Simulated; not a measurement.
Program: an electronic-structure code.

Input:

```yaml
crystal:
  periodic: [false, false, false]
  atoms:
    - { symbol: B, position_ang: [-1.505728, -0.475943, 0.40356] }
    - { symbol: "N", position_ang: [-0.148666, -0.746045, 0.702085] }
    - { symbol: B, position_ang: [0.999559, -0.064961, 0.212774] }
    - { symbol: C, position_ang: [0.895247, 1.078717, -0.850721] }
    - { symbol: S, position_ang: [1.335313, 0.702713, -2.362456] }
    - { symbol: H, position_ang: [-2.367582, -1.149854, 0.909199] }
    - { symbol: H, position_ang: [-1.774434, 0.427806, -0.345052] }
    - { symbol: H, position_ang: [0.034198, -1.515492, 1.339985] }
    - { symbol: H, position_ang: [2.089068, -0.398911, 0.609685] }
    - { symbol: H, position_ang: [0.526226, 2.09077, -0.616159] }
basis:
  gaussian: { orbitals: def2-SVP }
hamiltonian:
  xc: cam_b3lyp
  dispersion: d4
neb:
  order_check: false
  images: 9
  f_tol: 0.05
  max_iterations: 8
  initial_path: idpp
  final_atoms:
    - { symbol: B, position_ang: [-1.50521674, -0.47598751, 0.40308092] }
    - { symbol: "N", position_ang: [-0.14850662, -0.74823759, 0.69999454] }
    - { symbol: B, position_ang: [0.99881896, -0.06333198, 0.21397826] }
    - { symbol: C, position_ang: [0.89478316, 1.0804488, -0.84870306] }
    - { symbol: S, position_ang: [1.33244018, 0.69851389, -2.35981119] }
    - { symbol: H, position_ang: [-1.77290376, 0.4324796, -0.34006189] }
    - { symbol: H, position_ang: [-2.36718381, -1.15226687, 0.90435948] }
    - { symbol: H, position_ang: [0.03467922, -1.52038333, 1.33462837] }
    - { symbol: H, position_ang: [2.08839296, -0.39597029, 0.61136874] }
    - { symbol: H, position_ang: [0.52789746, 2.09353529, -0.61593418] }
  optimiser: bfgs
```

Command:

```bash
$ dft run input.yaml --threads 2 --pin off --max-ram 3072MiB --backend cpu --events-out ev --progress --plain --runs-dir out
```

Task: What does the program answer?

Result: The program refused the input.

```
Error: YAML parse error: error: line 36 column 14: unknown variant `bfgs`, expected one of quadratic_models, fire, lbfgs
  --> <input>:36:14
   |
34 |     - { symbol: H, position_ang: [2.08839296, -0.39597029, 0.61136874] }
35 |     - { symbol: H, position_ang: [0.52789746, 2.09353529, -0.61593418] }
36 |   optimiser: bfgs
   |              ^ unknown variant `bfgs`, expected one of quadratic_models, fire, lbfgs
```

Time and hardware: the CAM-B3LYP-D4/def2-SVP path search behind this (10 atoms in its input) lasted 0.02 s of wall time on 2 threads of Arm Neoverse V2. The host was shared, and the program was a development build.
